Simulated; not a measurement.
Species: Xe2+. Configuration: [Kr] 4d9 5s2 5p5 (not the ground configuration).

Method: Dirac Kohn-Sham, OLYP, spin-unpolarised, spherical densities, point nucleus; open shells fill j = l - 1/2 first; computed with a radial shooting solver on a logarithmic mesh with Libxc functionals.

Energy parts (hartree):
total: -7449.79903
kinetic: 7915.56102
electron-nucleus: -18059.80728
Hartree: 2883.41348
exchange-correlation: -188.96626

Orbitals (lengths in bohr, moments of r in powers of bohr; r(max) is where P^2 peaks; r(90%) holds 90 % of the orbital's charge):
| orbital | occ. | eigenvalue (hartree) | r(max) | r(90%) | <1/r> | small-component weight |
|---|---|---|---|---|---|---|
| 1s1/2 | 2 | -1263.307 | 0.01715 | 0.0480 | 58.11 | 3.96e-02 |
| 2s1/2 | 2 | -197.7135 | 0.09710 | 0.177 | 13.59 | 8.50e-03 |
| 2p1/2 | 2 | -185.8387 | 0.07439 | 0.158 | 13.57 | 8.53e-03 |
| 2p3/2 | 4 | -173.9121 | 0.07927 | 0.166 | 12.47 | 8.08e-03 |
| 3s1/2 | 2 | -41.39436 | 0.2791 | 0.450 | 4.863 | 2.54e-03 |
| 3p1/2 | 2 | -36.46278 | 0.2655 | 0.445 | 4.774 | 2.48e-03 |
| 3p3/2 | 4 | -34.19280 | 0.2763 | 0.461 | 4.503 | 2.36e-03 |
| 3d3/2 | 4 | -25.53135 | 0.2238 | 0.437 | 4.361 | 2.24e-03 |
| 3d5/2 | 6 | -25.05045 | 0.2269 | 0.442 | 4.292 | 2.21e-03 |
| 4s1/2 | 2 | -8.35844 | 0.6595 | 1.02 | 1.980 | 7.48e-04 |
| 4p1/2 | 2 | -6.60177 | 0.6746 | 1.08 | 1.875 | 6.87e-04 |
| 4p3/2 | 4 | -6.14091 | 0.6985 | 1.12 | 1.788 | 6.49e-04 |
| 4d3/2 | 4 | -3.28699 | 0.7368 | 1.29 | 1.558 | 5.14e-04 |
| 4d5/2 | 5 | -3.21057 | 0.7449 | 1.30 | 1.536 | 5.04e-04 |
| 5s1/2 | 2 | -1.53068 | 1.568 | 2.49 | 0.7588 | 1.56e-04 |
| 5p1/2 | 2 | -1.08295 | 1.736 | 2.86 | 0.6640 | 1.22e-04 |
| 5p3/2 | 3 | -1.02033 | 1.801 | 2.97 | 0.6357 | 1.14e-04 |

The highest occupied level is 5p3/2 at -27.765 eV. The density falls to 0.001 e/bohr^3 at r = 3.84 bohr. Summed over all electrons, <r^2> = 44.25 bohr^2, which gives a Langevin (diamagnetic) susceptibility term of -35 x 10^-6 cm^3/mol.

Timing: the calculation behind this took 0.18 s of wall time on one thread (processor not recorded).
